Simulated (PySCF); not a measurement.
Compound: Au(CO)(SeMe), C2H3AuOSe (singlet state).
Structure used (PBE0-D3(BJ)/def2-SVP), in Å, numbered top down from 1:
```
atom  x, y, z in Å
Au1    0.491   -1.020    1.038
C2     0.436   -1.170    2.973
O3     0.393   -1.239    4.103
Se4    0.573   -0.873   -1.349
C5    -0.346    0.838   -1.632
H6    -1.358    0.821   -1.209
H7    -0.416    0.974   -2.719
H8     0.228    1.668   -1.203
```

Level of theory: PySCF, PBE0-D3(BJ)/def2-SVP geometry optimisation, gas phase, def2 core potentials past Kr.

**Question.** Which atoms are bound to Au1, and at what distances?

**Answer.** 2 atoms: C2 1.942 Å, Se4 2.393 Å. The nearest atom not counted as bound is O3, at 3.07 Å.

**Question.** What is the shape at Au1?

**Answer.** Linear: angle 179.1°.

**Question.** What are the other bond lengths?

**Answer.** C2–O3 1.133 Å; Se4–C5 1.962 Å; C5–H6, C5–H7, C5–H8 1.097 Å.

**Question.** Give some angles away from the centre.

**Answer.** Au1–C2–O3 178.9°, Au1–Se4–C5 100.4°.

**Question.** What are the rotational constants (commonest isotopes, rigid rotor)?

**Answer.** A = 9755, B = 722.3, C = 675.5 MHz: a near-prolate asymmetric top.

Point group: near Cs, missed by 0.11 Å at most; the miss may be what the optimiser left on a soft mode. Charge 0, singlet. No frequency check.

Cost: the PBE0-D3(BJ)/def2-SVP geometry optimisation behind this (8 atoms in its input) took 38 s of wall time on one thread (processor not recorded).
